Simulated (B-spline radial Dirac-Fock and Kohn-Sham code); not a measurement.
**How the binding energies of Ra⁴⁵⁺ add up**

System: radium as Ra⁴⁵⁺, configuration [Kr] 4d7; nuclear rms radius 5.7211 fm (A = 226).

Calculated with a radial B-spline solver, using Dirac-Fock ΔSCF + Breit + QED. Correlation energy is missing from these numbers. Energies are counted from the vacuum level. Subshells whose hole state is unreliable or did not converge are left out.

All terms are in eV, carry their sign (relaxation lowers the binding energy) and add up to the binding energy; ⟨r⟩ is the mean radius of the orbital in the initial state.

```tsv
subshell	−ε (Koopmans)	relaxation	Gaunt	retardation	QED	binding energy	⟨r⟩ (bohr)
K	106753.7	-69.68	-456.97	44.02	-218.76	106052.3	0.015
L1	21498.6	-30.13	-55.48	4.35	-35.18	21382.1	0.060
L2	20749.0	-35.44	-92.86	9.26	-2.04	20627.9	0.049
L3	17669.6	-30.38	-60.71	13.96	-4.36	17588.1	0.059
M1	6948.9	-8.76	-11.66	0.94	-8.43	6921.0	0.156
M2	6614.7	-9.82	-19.15	1.64	-0.74	6586.7	0.147
M3	5891.1	-8.17	-12.36	2.94	-1.19	5872.3	0.163
M5	5215.2	-9.97	-6.26	0.89	0.22	5200.0	0.146
N1	3070.1	-1.48	-3.64	0.36	-2.61	3062.7	0.320
N2	2916.3	-1.61	-5.78	0.55	-0.22	2909.2	0.316
N3	2691.1	-1.31	-3.72	0.97	-0.37	2686.7	0.342
N4,5	2429.6	-1.42	-2.04	0.34	0.10	2426.6	0.338
```

For the deepest level, K (1s), the Breit terms make up -0.389 % of the binding energy, QED -0.206 % and orbital relaxation -0.066 %.

Spin-orbit splittings: 2p 3039.8 eV, 3p 714.4 eV, 4p 222.5 eV.

Going to the tabulated ground configuration of the next ion removes an electron from N4,5 (4d), computed at 2426.6 eV. NIST lists 2409 ± 4 eV as the ionisation energy of this species (theoretical), -17.59 eV from the computed value. Where a p, d or f shell is open in either ion the computed value averages over both j values and all terms, while the table refers to the lowest levels; that difference holds spin-orbit splitting (largest in heavy or highly charged ions), term energies where several electrons share open shells, and correlation, and it can reach 10 % or more.
